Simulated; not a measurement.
Pu IV, configuration [Rn] 5f2 6d2 7s1 (not the ground configuration). All-electron calculation, Dirac Kohn-Sham, PBE, spin-unpolarised, spherical densities, finite nucleus; open shells fill j = l - 1/2 first; Fermi nuclear charge, rms radius 5.8948 fm. Program: a radial shooting solver on a logarithmic mesh with Libxc functionals.

Radial electron density D(r) = 4 pi r^2 rho(r):

r (bohr),D(r) (e/bohr)
0.0006241,13.77
0.0007324,17.11
0.0008526,20.94
0.0009926,25.51
0.001165,31.25
0.001356,37.67
0.001579,45.13
0.001853,54.16
0.002157,63.86
0.002511,74.57
0.002946,86.76
0.00343,98.87
0.004025,111.7
0.004686,123.2
0.005455,133.3
0.006402,141.6
0.007453,146.4
0.008676,147.6
0.01018,145.2
0.01185,140.2
0.0138,134.3
0.01619,129.7
0.01885,129.7
0.02195,135.8
0.02575,148.6
0.02998,164.1
0.0349,177.4
0.04096,183.1
0.04768,177.4
0.05551,164.0
0.06514,150.9
0.07583,149.0
0.08899,160.6
0.1036,175.0
0.1206,177.2
0.1415,158.1
0.1648,129.8
0.1918,112.1
0.2251,115.7
0.2621,127.8
0.3051,126.8
0.358,103.4
0.4168,73.29
0.4852,52.34
0.5694,44.03
0.6629,40.62
0.7717,34.35
0.9056,25.26
1.054,18.19
1.227,13.95
1.44,11.04
1.677,8.351
1.968,5.533
2.291,3.387
2.667,1.952
3.129,1.028
3.643,0.5015
4.241,0.2038
4.977,0.05972
5.794,0.01322
6.745,0.001966
7.915,0.0001618

D(r) has 4 maxima, at r = 0.00847, 0.0410, 0.114, 0.282 bohr, and minima at 0.0175, 0.0717, 0.201 bohr, inside which lie 2.09, 10.85, 30.11 electrons.

The calculation behind this took 0.22 s on one thread (processor not recorded).
